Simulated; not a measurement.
Results of a calculation; reference values are marked as such.
Kr2.75+, 33.25 electrons, occupied as [Ar] 3d10 4s2 4p(up 2.5, down 0.75) (fractional occupations, a model configuration).

Level of theory: scalar-relativistic Kohn-Sham, LDA (Slater exchange, Perdew-Wang correlation), spin-polarised, spherical densities, finite nucleus; Fermi nuclear charge, rms radius 4.1884 fm (a radial shooting solver on a logarithmic mesh with Libxc functionals).

Energy parts (hartree):
part                       energy
total                 -2784.40021
kinetic                2847.22604
electron-nucleus      -6675.88775
Hartree                1136.15638
exchange-correlation    -91.89486

Orbitals (lengths in bohr, moments of r in powers of bohr; <r^-3> diverges for s and p1/2; r(90%) holds 90 % of the orbital's charge):
orbital  occ.  eigenvalue (hartree)  r(90%)      <r>  <r^-3>
1s up       1             -520.8445  0.0743  0.04154       -
1s down     1             -520.8379  0.0743  0.04154       -
2s up       1             -69.77856   0.284   0.1838       -
2s down     1             -69.77421   0.284   0.1838       -
2p up       3             -61.91491   0.261   0.1602    1493
2p down     3             -61.90880   0.261   0.1602    1493
3s up       1             -11.01323   0.790   0.5312       -
3s down     1             -11.00467   0.790   0.5310       -
3p up       3              -8.50863   0.825   0.5410   222.4
3p down     3              -8.49898   0.824   0.5406   222.6
3d up       5              -4.34695   0.909   0.5548   27.03
3d down     5              -4.33520   0.906   0.5534   27.10
4s up       1              -2.08539    2.15    1.470       -
4s down     1              -2.02211    2.16    1.472       -
4p up     2.5              -1.51064    2.47    1.672   25.14
4p down  0.75              -1.44881    2.50    1.683   24.95

The highest occupied level is 4p down at -39.424 eV. The density falls to 0.001 e/bohr^3 at r = 3.31 bohr. Spin moment in Bohr magnetons: 1.75. The electron density at the nucleus is 4.991e+04 e/bohr^3 (large components only). Summed over all electrons, <r^2> = 22.06 bohr^2, which gives a Langevin (diamagnetic) susceptibility term of -17.5 x 10^-6 cm^3/mol.

The run behind this took 0.2 s of wall time on one thread (processor not recorded).
